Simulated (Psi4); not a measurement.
C$_{2}$H$_{6}$OZn, charge -1, doublet, geometry from GFN2-xTB (such geometries of metal compounds can be far from the true shape) (a state made from the parent by changing its charge; the spin is typed, not shown lowest) (a gas-phase anion, which may not be bound at this level).

Here is a job for Psi4.
```
memory 2 GB

molecule mol {
-1 2
Zn    0.585461    0.550808    0.086959
C    -0.388378   -1.303152   -1.032377
C    -1.801184   -1.048941   -1.534471
H    -0.418865   -2.108253   -0.288243
H     0.220380   -1.678520   -1.871668
H    -1.809970   -0.270638   -2.303352
H    -2.443865   -0.715485   -0.718113
H    -2.280219   -1.943053   -1.979287
O     0.227247    0.412428    2.138605
H     0.488119    1.004844    2.844133
}

set {
  basis 6-31g**
  reference uks
}

energy('cam-b3lyp')
print_variables()
```

Q: What does this run give for the nuclear repulsion energy, total energy, number of basis functions, <S^2>?

A: 
- nuclear repulsion energy: 219.6617 Eh
- total energy: -1934.1154 Eh
- number of basis functions: 114
- <S^2>: 0.759

A gas-phase anion may not be bound at this level; its values then depend on the basis.

These values belong to the state on which the SCF converged, which isn't shown to be the lowest.
